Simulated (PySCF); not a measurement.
# Exercise with solution: chemical shift, span and skew from a shielding tensor

Al(F)3(MeCN) (C₂H₃AlF₃N), SMILES CC#N.[F][Al]([F])[F] (of its parts, which are bonded in the computed structure), neutral, multiplicity 1. Atoms are numbered in the order given.

```xyz
10

Al     0.0000     0.0000    -1.0791
F     -0.4788     1.5645    -1.3845
F     -1.1155    -1.1969    -1.3845
F      1.5943    -0.3676    -1.3845
C      0.0000     0.0000     3.5054
C      0.0000     0.0000     2.0619
N      0.0000     0.0000     0.9124
H     -0.6472    -0.8090     3.8735
H     -0.3770     0.9650     3.8735
H      1.0242    -0.1560     3.8735
```
Charge 0, spin multiplicity 1.

Geometry: PBE0-D3(BJ)/def2-SVP. The structure was generated by enumeration; whether it is a known compound was not checked.

GIAO shieldings from PBE0/pcSseg-1 (PySCF), non-relativistic, no solvent. The symmetric part of the tensor of C6 has the principal values -47.1, -47.1, 281.0 ppm. The same nucleus in TMS has σ = 186.3 ppm at this level (PySCF, at its B3LYP-D3(BJ)/def2-TZVP geometry).

Problem. Work out the isotropic shielding, the ¹³C shift against TMS, the span and the skew.

Solution. 
σ(iso) = (σ11 + σ22 + σ33)/3 = 62.3 ppm. δ = σ(ref) − σ(iso) = 186.3 − (62.3) = 124.0 ppm.
Span Ω = σ33 − σ11 = 328.1 ppm. Skew κ = 3(σ(iso) − σ22)/Ω = 1.00, an axial tensor. Tumbling in solution averages the tensor to δ; in a static solid the shielding alone would spread this spin-1/2 line over Ω.
